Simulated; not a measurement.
Question: Method: scalar-relativistic Kohn-Sham, LB94 model potential, spin-polarised, spherical densities, finite nucleus; open shells are filled with parallel spins first (spin-orbit coupling, left out, can overturn this in heavy ions); Fermi nuclear charge, rms radius of each element as measured or else 0.836 A^(1/3) + 0.57 fm; computed with a radial shooting solver on a logarithmic mesh with Libxc functionals. Response by self-consistent Sternheimer equations with the Hartree and adiabatic LDA kernel, the relativistic mass of each level held fixed and spin-orbit coupling left out. For heavy and open-shell atoms this level of theory can miss by tens of per cent. Rank Au+, La, Be2+, Lu, P+, Li2+, Zn, Po+ (NIST ground configurations) by static dipole polarisability, largest first.

Answer: La 151.0, Lu 87.91, Zn 28.20, Po+ 24.91, P+ 14.34, Au+ 12.61, Li2+ 0.05888, Be2+ 0.05388 bohr^3.

Cost: 8 timed runs behind this needed 0.05 to 1.5 s of wall time each (median 0.94 s), on one thread (processor not recorded).
